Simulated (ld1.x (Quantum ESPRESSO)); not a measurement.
**Lr (Z = 103): PAW pseudisation with LDA (PZ), scalar-relativistic reference atom.**

The input file (ld1.x (Quantum ESPRESSO) 7.5):

```
&input
   title='Lr', zed=103., rel=1, dft='PZ', iswitch=3,
   config='[Rn] 5f14 6d1 7s2 7p0',
   nld=3, rlderiv=3.85, eminld=-7.0, emaxld=5.0, deld=0.02
 /
 &inputp
   pseudotype=3, lpaw=.true., tm=.true., lloc=-2, rcloc=2.00,
   nlcc=.false.,
   which_augfun='GAUSS', rmatch_augfun=1.80,
   file_pseudopw='Lr.UPF', file_wfcaegen='ae.wfc', file_wfcncgen='nc.wfc', file_beta='beta', file_chi='chi', file_wfcusgen='us.wfc'
 /
6
6S  1  0   2.00   0.00  1.75  2.30  0.0
7S  2  0   2.00   0.00  1.75  2.30  0.0
6P  2  1   6.00   0.00  2.05  2.70  0.0
7P  3  1   0.00   0.00  2.05  2.70  0.0
6D  3  2   1.00   0.00  2.90  3.55  0.0
6D  3  2   0.00   0.70  2.90  3.55  0.0
 &test
   configts(1)='6s2 6p6 6d1 7s2 7p0'
 /
```

Command:

```bash
ld1.x < Lr.in > Lr.out
```

Output (shortened: banner, matrices, multipoles, cross overlaps and the repeated all-electron block are left out):

```
Program LD1 v.7.5
     --------------------------- All-electron run ----------------------------

     Lr
     scalar relativistic calculation

     atomic number is103.00
     dft =PZ   lsd =0 sic =0 latt =0  beta=0.20 tr2=1.0E-14
     Exchange-correlation= PZ
                           (   1   1   0   0   0   0   0)
     mesh =1301 r(mesh) = 101.01520 a.u. xmin = -7.00 dx = 0.01250
     1 Ry =  13.60569312 eV, c = 137.03599908

     n l     nl                  e(Ry)          e(Ha)          e(eV)
     1 0     1S 1( 2.00)    -11336.2991     -5668.1495   -154238.2062
     2 0     2S 1( 2.00)     -2218.1014     -1109.0507    -30178.8070
     2 1     2P 1( 6.00)     -1750.8784      -875.4392    -23821.9138
     3 0     3S 1( 2.00)      -579.2759      -289.6380     -7881.4506
     3 1     3P 1( 6.00)      -453.0151      -226.5076     -6163.5848
     4 0     4S 1( 2.00)      -156.8089       -78.4044     -2133.4935
     4 1     4P 1( 6.00)      -115.8551       -57.9275     -1576.2884
     3 2     3D 1(10.00)      -363.5860      -181.7930     -4946.8397
     5 0     5S 1( 2.00)       -36.7415       -18.3708      -499.8938
     5 1     5P 1( 6.00)       -23.4559       -11.7279      -319.1338
     4 2     4D 1(10.00)       -81.7952       -40.8976     -1112.8804
     6 0     6S 1( 2.00)        -5.2347        -2.6174       -71.2223
     5 2     5D 1(10.00)       -11.6034        -5.8017      -157.8719
     4 3     4F 1(14.00)       -47.9957       -23.9978      -653.0147
     6 1     6P 1( 6.00)        -2.2014        -1.1007       -29.9514
     5 3     5F 1(14.00)        -0.8636        -0.4318       -11.7499
     6 2     6D 1( 1.00)        -0.1084        -0.0542        -1.4750
     7 0     7S 1( 2.00)        -0.3953        -0.1976        -5.3781
     7 1     7P 1( 0.00)        -0.0858        -0.0429        -1.1679

     final scf error:  4.2E-15 reached in  30 iterations

     Etot =  -75062.354452 Ry,  -37531.177226 Ha,-1021275.359765 eV

     Ekin =   94017.280794 Ry,   47008.640397 Ha, 1279170.270744 eV
     Encl = -195390.949973 Ry,  -97695.474986 Ha,-2658429.304338 eV
     Eh   =   27441.338893 Ry,   13720.669446 Ha,  373358.435858 eV
     Exc  =   -1130.024166 Ry,    -565.012083 Ha,  -15374.762029 eV

     normalization and overlap integrals

     s(1S/1S) =  1.000000  <r> =   0.0114  <r2> =    0.0002  r(max) =   0.0064
     s(2S/2S) =  1.000000  <r> =   0.0478  <r2> =    0.0027  r(max) =   0.0399
     s(2P/2P) =  1.000000  <r> =   0.0463  <r2> =    0.0026  r(max) =   0.0356
     s(3S/3S) =  1.000000  <r> =   0.1239  <r2> =    0.0176  r(max) =   0.1139
     s(3P/3P) =  1.000000  <r> =   0.1312  <r2> =    0.0200  r(max) =   0.1213
     s(4S/4S) =  1.000000  <r> =   0.2655  <r2> =    0.0795  r(max) =   0.2535
     s(4P/4P) =  1.000000  <r> =   0.2919  <r2> =    0.0967  r(max) =   0.2767
     s(3D/3D) =  1.000000  <r> =   0.1202  <r2> =    0.0169  r(max) =   0.0993
     s(5S/5S) =  1.000000  <r> =   0.5339  <r2> =    0.3187  r(max) =   0.5106
     s(5P/5P) =  1.000000  <r> =   0.6101  <r2> =    0.4180  r(max) =   0.5786
     s(4D/4D) =  1.000000  <r> =   0.3014  <r2> =    0.1044  r(max) =   0.2802
     s(6S/6S) =  1.000000  <r> =   1.1699  <r2> =    1.5308  r(max) =   1.0674
     s(5D/5D) =  1.000000  <r> =   0.7019  <r2> =    0.5595  r(max) =   0.6394
     s(4F/4F) =  1.000000  <r> =   0.2898  <r2> =    0.0973  r(max) =   0.2382
     s(6P/6P) =  1.000000  <r> =   1.5114  <r2> =    2.5833  r(max) =   1.3202
     s(5F/5F) =  1.000000  <r> =   0.9944  <r2> =    1.2118  r(max) =   0.7617
     s(6D/6D) =  1.000000  <r> =   3.2520  <r2> =   13.3839  r(max) =   2.1229
     s(7S/7S) =  1.000000  <r> =   3.4406  <r2> =   13.4764  r(max) =   2.8656
     s(7P/7P) =  1.000000  <r> =   5.6757  <r2> =   37.4699  r(max) =   4.5507

     ------------------------ End of All-electron run ------------------------

     --------------------- Generating PAW atomic setup --------------------

      Generating local potential from pseudized AE potential:
      Matching radius rcloc =   2.0000
      Enforcing V''(0)=0 (lloc=-2)

      Local pseudo, rcloc= 1.994 Estimated cut-off energy=     8.17 Ry

      Computing core charge for PAW:

       r > 1.12 : true rho core
       r < 1.12 : rho core = a sin(br)/r    a=  24.95  b=   2.33

      Integrated core pseudo-charge :  17.66
      Wfc-us  6S rcutus= 2.317  Estimated cut-off energy=    10.94 Ry
      Wfc-us  7S rcutus= 2.317  Estimated cut-off energy=    22.15 Ry
      Wfc-us  6P rcutus= 2.692  Estimated cut-off energy=    12.07 Ry
      Wfc-us  7P rcutus= 2.692  Estimated cut-off energy=    22.55 Ry
      Wfc-us  6D rcutus= 3.544  Estimated cut-off energy=     9.13 Ry
      Wfc-us  6D rcutus= 3.544  Estimated cut-off energy=    16.52 Ry

     Required augmentation: GAUSS   radius:    1.800000
     Message from routine us2paw:
     GAUSS augmentation functions are ususally harder than BESSEL; use BESSEL instead unless you have discontinuity in local potential

     Estimated PAW energy =-1193.795496 Ryd

     ------------------- End of pseudopotential generation -------------------

     Computing logarithmic derivative in   3.84410
     Computing logarithmic derivative in   3.84410
     Computing the partial wave expansion
     R is outside the sphere for l=    0 j= 0.00
     R is outside the sphere for l=    0 j= 0.00
     R is outside the sphere for l=    1 j= 0.00
     R is outside the sphere for l=    1 j= 0.00
     R is outside the sphere for l=    2 j= 0.00
     R is outside the sphere for l=    2 j= 0.00

     ---------------------- Testing the pseudopotential ----------------------

     Lr
     scalar relativistic calculation

     atomic number is103.00   valence charge is 11.00
     dft = SLA  PZ   NOGX NOGC   lsd =0 sic =0 latt =0  beta=0.20 tr2=1.0E-14
     mesh =1301 r(mesh) = 101.01520 xmin = -7.00 dx = 0.01250

     n l     nl             e AE (Ry)        e PS (Ry)    De AE-PS (Ry)
     1 0     6S   1( 2.00)       -5.23474       -5.23466       -0.00008
     2 1     6P   1( 6.00)       -2.20139       -2.20133       -0.00006
     3 2     6D   1( 1.00)       -0.10841       -0.10840       -0.00001
     2 0     7S   1( 2.00)       -0.39528       -0.39527       -0.00001
     3 1     7P   1( 0.00)       -0.08584       -0.08584       -0.00000

     eps = 8.1E-15  iter =  6

     Etot =  -75062.354452 Ry,  -37531.177226 Ha,-1021275.359765 eV
     Etotps = -1193.795492 Ry,    -596.897746 Ha,  -16242.415116 eV

     Ekin =     221.305847 Ry,     110.652924 Ha,    3011.019446 eV
     Encl =    -344.364510 Ry,    -172.182255 Ha,   -4685.317846 eV
     Ehrt =      59.287034 Ry,      29.643517 Ha,     806.641195 eV
     Ecxc =   -1130.023864 Ry,    -565.011932 Ha,  -15374.757910 eV

     ---------------------- End of pseudopotential test ----------------------
```

The ghost test of this file was not conclusive. Its overlap operator is not positive definite in a basis up to 400 Ry (lowest eigenvalue s -0.03, d -7.72), so the file is unfit for use: the generalised eigenproblem breaks down once the basis is large enough, and its test numbers describe a broken file.

Generation and configuration tests took about 1.1 s on one core of a shared server CPU.
